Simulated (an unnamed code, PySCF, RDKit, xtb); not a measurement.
Complex: H2O (SMILES O) (first 3 atoms) with C3H6O (SMILES CC(C)=O); geometry from B3LYP-D3(BJ)/def2-TZVP, rigid monomers moved along the line of their centres of mass till H2···O7 is 1.72 Å.
(charge 0, multiplicity 1):
```json
[
 {"atom": "O", "x (Å)": "-0.7171", "y (Å)": "0.5854", "z (Å)": "0.4508"},
 {"atom": "H", "x (Å)": "-0.6253", "y (Å)": "-0.0665", "z (Å)": "1.1680"},
 {"atom": "H", "x (Å)": "-0.5881", "y (Å)": "0.0952", "z (Å)": "-0.3662"},
 {"atom": "C", "x (Å)": "0.2708", "y (Å)": "1.3076", "z (Å)": "3.3623"},
 {"atom": "C", "x (Å)": "0.1100", "y (Å)": "-0.1817", "z (Å)": "3.5306"},
 {"atom": "C", "x (Å)": "0.4675", "y (Å)": "-0.7587", "z (Å)": "4.8774"},
 {"atom": "O", "x (Å)": "-0.2938", "y (Å)": "-0.8948", "z (Å)": "2.6334"},
 {"atom": "H", "x (Å)": "1.2158", "y (Å)": "1.6446", "z (Å)": "3.7929"},
 {"atom": "H", "x (Å)": "0.2032", "y (Å)": "1.5909", "z (Å)": "2.3144"},
 {"atom": "H", "x (Å)": "-0.5272", "y (Å)": "1.8084", "z (Å)": "3.9188"},
 {"atom": "H", "x (Å)": "0.1638", "y (Å)": "-1.8011", "z (Å)": "4.9356"},
 {"atom": "H", "x (Å)": "1.5490", "y (Å)": "-0.6871", "z (Å)": "5.0231"},
 {"atom": "H", "x (Å)": "0.0015", "y (Å)": "-0.1824", "z (Å)": "5.6796"}
]
```

Monomers are frozen at their geometry in the pair; levels with a basis set take the counterpoise correction.

Cores are frozen in the correlated methods. Rows in 6-31G* carry no dispersion term and start afresh at each structure (6-31G* with six Cartesian d functions). MP2/6-31G* freezes PySCF's default core.

The values were computed with the unnamed code (Gaussian orbitals); PySCF for 6-31G* rows, the dispersion terms; RDKit for the force fields; xtb for the GFN methods. Values without a source in brackets are computed.

```
level                    interaction energy (kJ/mol)
-----------------------  ---------------------------
MMFF94                                         -15.4
GFN1-xTB                                       -22.2
HF/6-31G*                                      -11.8
PBE-D3(BJ)/def2-TZVPPD                         -27.5
B3LYP/6-31G*                                   -18.5
PBE0-D3(BJ)/def2-TZVPPD                        -27.8
MP2/6-31G*                                     -13.1
CCSD/aug-cc-pVDZ                                 [?]
CCSD(T)/aug-cc-pVDZ                            -18.8
```

What belongs in the gaps?


- CCSD/aug-cc-pVDZ, interaction energy (kJ/mol): -17.1

The unnamed code is a first-principles code.
